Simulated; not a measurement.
The gadolinium ion Gd2+, 62 electrons, occupied as [Xe] 4f7 5d1. Calculated with a radial shooting solver on a logarithmic mesh with Libxc functionals: Dirac Kohn-Sham, PBE, spin-unpolarised, spherical densities, finite nucleus; open shells fill j = l - 1/2 first; Fermi nuclear charge, rms radius 5.1569 fm.

Spin-orbit splittings of the eigenvalues, e(l+1/2) - e(l-1/2), with zeta = 2 splitting/(2l+1) and mean radii in bohr:

shell,occ.,splitting (eV),zeta (eV),<r> j=l-1/2,<r> j=l+1/2
2p,6,695.8,463.9,0.07746,0.08430
3p,6,142.7,95.16,0.2336,0.2467
3d,10,31.10,12.44,0.2187,0.2228
4p,6,31.75,21.17,0.5648,0.5943
4d,10,5.739,2.296,0.6302,0.6406
4f,7,0.7540,0.2154,0.8574,0.8697
5p,6,4.370,2.913,1.490,1.582
5d,1,0.3573,0.1429,2.346,2.395
6p,0,0.5610,0.3740,4.029,4.211

Timing: the run behind this needed 0.22 s of wall time on one thread (processor not recorded).
